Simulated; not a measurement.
Mc0.375+, configuration [Rn] 5f14 6d(up 5, down 4.625) 7s2 7p3 (fractional occupations, a model configuration).

Method: non-relativistic Kohn-Sham, r2SCAN, spin-polarised, spherical densities, point nucleus; open shells are filled with parallel spins first (spin-orbit coupling, left out, can overturn this in heavy ions); meta-GGA in the generalised Kohn-Sham scheme; relativity is left out, which matters for an element this heavy; computed with a radial shooting solver on a logarithmic mesh with Libxc functionals.

Energy parts (eV):
| part | energy |
|---|---|
| total | -1186133.86 |
| kinetic | 1185947.48 |
| electron-nucleus | -2808269.93 |
| Hartree | 453227.40 |
| exchange-correlation | -17038.81 |

Orbitals (lengths in bohr, moments of r in powers of bohr; r(max) is where P^2 peaks):
orbital   occ.  eigenvalue (eV)   <1/r>    r(max)      <r^2>
1s up        1        -159800.7   114.4  0.008725  0.0002303
1s down      1        -159800.6   114.4  0.008725  0.0002303
2s up        1        -29062.37   27.40   0.04692   0.003478
2s down      1        -29062.32   27.40   0.04692   0.003478
2p up        3        -28312.50   27.44   0.03623   0.002540
2p down      3        -28312.44   27.44   0.03623   0.002540
3s up        1        -7930.878   11.01    0.1251    0.02027
3s down      1        -7930.863   11.01    0.1251    0.02027
3p up        3        -7546.841   10.98    0.1167    0.01831
3p down      3        -7546.816   10.98    0.1167    0.01831
3d up        5        -6829.361   10.95   0.09023    0.01359
3d down      5        -6829.322   10.95   0.09023    0.01359
4s up        1        -2292.471   5.218    0.2650    0.08427
4s down      1        -2292.444   5.218    0.2650    0.08427
4p up        3        -2101.183   5.149    0.2604    0.08286
4p down      3        -2101.147   5.149    0.2604    0.08285
4d up        5        -1741.675   5.024    0.2464    0.07830
4d down      5        -1741.628   5.024    0.2464    0.07829
4f up        7        -1235.785   4.850    0.2014    0.06596
4f down      7        -1235.737   4.850    0.2014    0.06596
5s up        1        -593.0555   2.591    0.5155     0.3149
5s down      1        -592.9624   2.591    0.5156     0.3149
5p up        3        -507.3274   2.511    0.5223     0.3294
5p down      3        -507.2321   2.511    0.5224     0.3294
5d up        5        -350.8703   2.344    0.5360     0.3645
5d down      5        -350.7657   2.344    0.5360     0.3644
5f up        7        -148.3885   2.038    0.5611     0.4584
5f down      7        -148.2486   2.039    0.5611     0.4580
6s up        1        -112.0645   1.204     1.022      1.314
6s down      1        -111.6432   1.203     1.022      1.315
6p up        3         -82.0593   1.117     1.076      1.513
6p down      3         -81.6457   1.117     1.076      1.511
6d up        5         -33.2233  0.9111     1.232      2.275
6d down  4.625         -32.6844  0.9163     1.232      2.231
7s up        1         -14.3530  0.4637     2.367      8.078
7s down      1         -11.9536  0.4736     2.335      7.897
7p up        3          -8.1118  0.3904     2.740      11.26
7p down      0          -5.5154  0.3982     2.719      10.88

The highest occupied level is 7p up at -8.112 eV. The electron density at the nucleus is 1.106e+06 e/bohr^3. Summed over all electrons, <r^2> = 98.49 bohr^2, which gives a Langevin (diamagnetic) susceptibility term of -78 x 10^-6 cm^3/mol. The spin density at the nucleus is -2.439 e/bohr^3 (1s -0.159, 2s -0.025, 3s 0.006, 4s 0.081, 5s 0.322, 6s 0.221, 7s -2.884). Virial ratio -V/T = 2.00016. Spin moment in Bohr magnetons: 3.375. The density falls to 0.001 e/bohr^3 at r = 4.94 bohr.

Timing: the calculation behind this took 0.32 s on one thread (processor not recorded).
